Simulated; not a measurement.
One composition, many first guesses: Ge(Et)4. Multiplicity 1 throughout.

Start A:

```xyz
29

C     -0.7752    -1.7095     2.5533
C     -0.3655    -0.3865     1.9217
Ge    -0.3655    -0.3865    -0.0961
C     -0.3655    -0.3865    -2.1066
C     -0.2775    -1.7858    -2.6975
C      1.6554    -0.3865    -0.0961
C      2.2865     0.9089    -0.5848
C     -1.3704     1.3540    -0.0961
C     -0.9509     2.2843     1.0327
H     -1.7629    -2.0103     2.2124
H     -0.0708    -2.4963     2.2907
H     -0.8014    -1.6228     3.6387
H     -1.0444     0.3981     2.2559
H      0.6290    -0.1128     2.2720
H      0.4680     0.2159    -2.4672
H     -1.2797     0.0990    -2.4512
H      0.6615    -2.2610    -2.4214
H     -1.0906    -2.4094    -2.3314
H     -0.3354    -1.7529    -3.7849
H      1.9978    -0.5913     0.9185
H      1.9966    -1.2134    -0.7198
H      1.9788     1.7453     0.0395
H      3.3734     0.8426    -0.5541
H      1.9887     1.1190    -1.6099
H     -1.2146     1.8469    -1.0565
H     -2.4370     1.1409    -0.0202
H     -1.1032     1.8068     1.9984
H      0.1029     2.5416     0.9462
H     -1.5281     3.2082     1.0135
```
Charge 0, spin multiplicity 1.

Method: PBE0/def2-SVP, restricted.

```csv
,start,first stationary point,final structure,point group,ΔE (kcal/mol)
A,ligands placed rigidly round Ge3: seesaw,minimum,"same bonds, tetrahedral; against E: another conformation, C–C–Ge–C torsions 41/55/58/60/63° against 57/63°",C1,0.5
B,ligands placed rigidly round Ge3: tetrahedral,minimum,"same bonds, tetrahedral; against E: another conformation, C–C–Ge–C torsions 40/41/59/61/62° against 57/63°",C2,1.2
C,ligands placed rigidly round Ge3: trigonal monopyramidal,minimum,"same bonds, tetrahedral; against E: another conformation, C–C–Ge–C torsions 40/59/61° against 57/63°",C2,1.2
D,ligands placed rigidly round Ge3: square planar,minimum,"same bonds, tetrahedral; against E: another conformation, C–C–Ge–C torsions 41/55/58/60/64° against 57/63°",C1,0.5
E,reference geometry (rough xTB geometry),minimum,"same bonds, tetrahedral",S4,0.0
```

ΔE is the electronic energy of the final structure above the lowest one found. Bonds are judged by distance (1.2 times the sum of covalent radii, 1.32 for bridging hydrogen, 1.5 where pieces are held stiffly; atoms across a flat four-ring of two O, N, S or halogen bridges, and doubly bridged s-block atoms, are not joined). An optimiser finds the nearest stationary point, so a lower structure may exist.
